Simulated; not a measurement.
Species: Ra4+. Configuration: [Hg] 6p4. Calculated with a radial shooting solver on a logarithmic mesh with Libxc functionals: scalar-relativistic Kohn-Sham, r2SCAN, spin-polarised, spherical densities, finite nucleus; open shells are filled with parallel spins first (spin-orbit coupling, left out, can overturn this in heavy ions); meta-GGA in the generalised Kohn-Sham scheme; Fermi nuclear charge, rms radius 5.7211 fm.

Unscreened Slater integrals over Kohn-Sham orbitals (eV). They are taken over the spin-up orbitals.

F0(6p,6p): 12.664
F2(6p,6p): 7.0095
F0(6p,6s): 13.609
G1(6p,6s): 8.7337
F0(6p,5d): 15.288
F2(6p,5d): 5.2757
G1(6p,5d): 1.7217
G3(6p,5d): 1.6093
F0(6s,6s): 14.944
F0(6s,5d): 17.534
G2(6s,5d): 3.2167
F0(5d,5d): 24.665
F2(5d,5d): 13.064
F4(5d,5d): 8.8554

Derived for the open shells (J is the average intra-shell exchange parameter used in DFT+U). 6p: J = F2/5 = 1.402 eV.

The calculation behind this took 0.28 s (wall time) on one thread (processor not recorded).
